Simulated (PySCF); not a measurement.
Se(tBu)(OH), SMILES CC([Se]O)(C)C (GFN2-xTB optimised geometry):

```
16

Se    -1.545    -0.049     0.000
C      0.476    -0.049     0.000
C      0.887    -1.514     0.022
C      0.963     0.646    -1.261
C      0.938     0.682     1.248
H      1.973    -1.593     0.064
H      0.538    -2.028    -0.873
H      0.471    -2.018     0.893
H      0.585     0.145    -2.151
H      0.637     1.684    -1.275
H      2.052     0.633    -1.296
H      0.518     1.685     1.275
H      0.619     0.151     2.143
H      2.025     0.761     1.260
O     -1.829     1.738     0.000
H     -2.052     2.028    -0.889
```

Method: PySCF with CAM-B3LYP/def2-TZVP.

Question: What are the frontier orbital energies and the dipole moment?

Answer: HOMO-2 -11.07 eV, HOMO-1 -9.04 eV, HOMO -7.56 eV, LUMO 0.34 eV, LUMO+1 1.68 eV; dipole moment 2.04 D.

On the same geometry PBE/def2-TZVP in PySCF gives HOMO-2 -8.19 eV, HOMO-1 -6.47 eV, HOMO -5.00 eV, LUMO -1.73 eV, LUMO+1 -0.22 eV; dipole moment 1.87 D.

Meta-Löwdin charges at CAM-B3LYP/def2-TZVP: Se1 0.32, C2 0.02, C3 -0.34, C4 -0.34, C5 -0.34, H6 0.12, H7 0.11, H8 0.11, H9 0.11, H10 0.11, H11 0.11, H12 0.12, H13 0.11, H14 0.11, O15 -0.68, H16 0.34.
